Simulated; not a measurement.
C3H8OSi can be A, `OC1([SiH3])CC1`, or B, `CC[SiH]1CO1`.

Program: an electronic-structure code. Geometries: PBE0-D4/def2-TZVP. ΔE: electronic, gas phase. CBS: MP2 limit from def2 TZ/QZ plus the TZ coupled-cluster correction, frozen cores. DFT in def2-TZVPP. B3LYP here is the variant with VWN-RPA as its local correlation; programs differ in this. Each species was taken in one conformer, which may not be the lowest.

(1) Which isomer does CCSD(T)/CBS put lower? Give the gap. (Best estimate.)

(2) Give E(B) − E(A) in kcal/mol with r2SCAN-D4, CCSD/def2-TZVPP, MP2/def2-TZVPP, B2PLYP, B3LYP-D4, B3LYP, HF/def2-TZVPP. (Estimate.)

Largest T1 diagnostic: 0.012.

Answers

(1) The program gave: B, by 24.8 kcal/mol.

(2) Computed: r2SCAN-D4 -25.4, CCSD/def2-TZVPP -23.7, MP2/def2-TZVPP -24.4, B2PLYP -25.5, B3LYP-D4 -24.8, B3LYP -25.5, HF/def2-TZVPP -22.0. None reverses the order clearly.

In def2-TZVPP, CCSD(T) changes the Hartree–Fock value by −2.0 kcal/mol (the triples alone add −0.3 kcal/mol) and MP2 changes it by −2.3 kcal/mol. From PBE to PBE0 (25 % exact exchange), in def2-TZVPP and without D4, E(B) − E(A) moves by +1.2 kcal/mol.

Wall times of runs on species here (13 atoms): PBE0-D4/def2-TZVPP single point (2 runs), 2.2 to 3.2 s each; PBE0-D4/def2-TZVP vibrational analysis, 3.1 min. They ran on 4 threads of Arm Neoverse V1 or Intel Xeon Platinum 8488C. The hosts were shared, and the program was a development build.
